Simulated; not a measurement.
Reaction (redistribution): `N[SiH](N)O` + `C=[N][AlH][NH2]` → `C=N[SiH](N)O` + `[NH2][AlH][NH2]`

Gas-phase electronic energies from the program, PBE0-D4/def2-TZVP geometries. CCSD(T)/CBS adds triple-zeta CCSD(T) − MP2 to the extrapolated MP2 energy (def2 sets, frozen cores). This one scheme is used for every species. DFT in def2-TZVPP. B3LYP here is the variant with VWN-RPA as its local correlation; programs differ in this. One conformer a species, not always the lowest.

(1) Is it downhill or uphill in electronic energy at CCSD(T)/CBS, and by how much? (Best estimate.)

(2) What do these levels give: B3LYP-D4, ωB97X-V, ωB97M-V, B2PLYP, PBE, CCSD(T)/def2-TZVPP? (Estimate.)

Largest T1 diagnostic among the species: 0.013.

## Answers

(1) The calculation gave: Nearly level: ΔE = -0.03 eV.

(2) The calculation gave: B3LYP-D4 0.01, ωB97X-V -0.01, ωB97M-V -0.01, B2PLYP 0.01, PBE 0.02, CCSD(T)/def2-TZVPP -0.02 eV.

Wall-clock times of runs on species here: PBE0-D4/def2-TZVP vibrational analysis (3 runs), 34 s to 2.7 min each. They ran on 2 to 4 threads of Arm Neoverse V1 or Intel Xeon Platinum 8259CL (where recorded). Some shared hosts; development build.
